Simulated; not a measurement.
Reactions of C3H10BFOSi, SMILES `C[Si](C)(C)OBF`.

Computed with an electronic-structure code on PBE0-D4/def2-TZVP structures; ΔE is electronic, products minus reactants. CBS: MP2 limit from def2 TZ/QZ plus the TZ coupled-cluster correction, frozen cores. This one scheme is used for every species. DFT in def2-TZVPP. For Li, Se outer-core shells are correlated without core-valence functions, which leaves a few kJ/mol of doubt a bond. Scalar relativity is left out up to krypton. Each species was taken in one conformer, which may not be the lowest.

```tsv
reaction	B2PLYP (eV)	ωB97M-V (eV)	ωB97X-V (eV)	CCSD(T)/CBS(def2) (eV)
`C[Si](C)(C)OBF` + `[CH3][Zn][S][SiH3]` → `[CH3][Zn][S][Si](C)(C)C` + `FBO[SiH3]`	0.13	0.13	0.13	0.10
`C[Si](C)(C)OBF` + `CC[SeH]` → `CC[Se]BF` + `C[Si](C)(C)O`	0.86	0.88	0.87	0.82
`C[Si](C)(C)OBF` + `C[O][Zn][CH3]` → `[CH3][Zn][O][Si](C)(C)C` + `COBF`	-0.30	-0.28	-0.28	-0.31
`C[Si](C)(C)OBF` + H–F → `C[Si](C)(C)F` + `OBF`	-0.53	-0.48	-0.49	-0.42
`C[Si](C)(C)OBF` + `CC(=O)O` → `CC(=O)OBF` + `C[Si](C)(C)O`	0.46	0.48	0.48	0.46
`C[Si](C)(C)OBF` + `CNN` → `C[Si](C)(C)NN` + `COBF`	0.92	0.91	0.91	0.94
`C[Si](C)(C)OBF` + `B[SiH2]O` → `B[SiH2]OBF` + `C[Si](C)(C)O`	0.03	0.05	0.05	0.05
`C[Si](C)(C)OBF` + `[Li][OH]` → `[Li][O][Si](C)(C)C` + `OBF`	-0.31	-0.27	-0.27	-0.30
`C[Si](C)(C)OBF` + `CNC` → `CN(C)BF` + `C[Si](C)(C)O`	0.11	0.11	0.12	0.10
`C[Si](C)(C)OBF` + `NCS` → `C[Si](C)(C)N` + `FBOCS`	0.64	0.65	0.65	0.68
```

Largest T1 diagnostic: 0.015, for `C[O][Zn][CH3]`.

Wall times of runs on species here (2 to 19 atoms): PBE0-D4/def2-TZVPP single point (26 runs), 0.15 to 9 s each on 2 to 8 threads, plus one NVIDIA H100 GPU for 4 of the runs; PBE0-D4/def2-TZVP vibrational analysis (21 runs), 1.2 s to 5.4 min each on 2 to 8 threads, plus one NVIDIA H100 GPU for 3 of the runs. They ran on various AMD EPYC, Arm Neoverse and Intel Xeon processors (where recorded). Some hosts and some GPUs were shared, so the times are rough. The program was a development build.
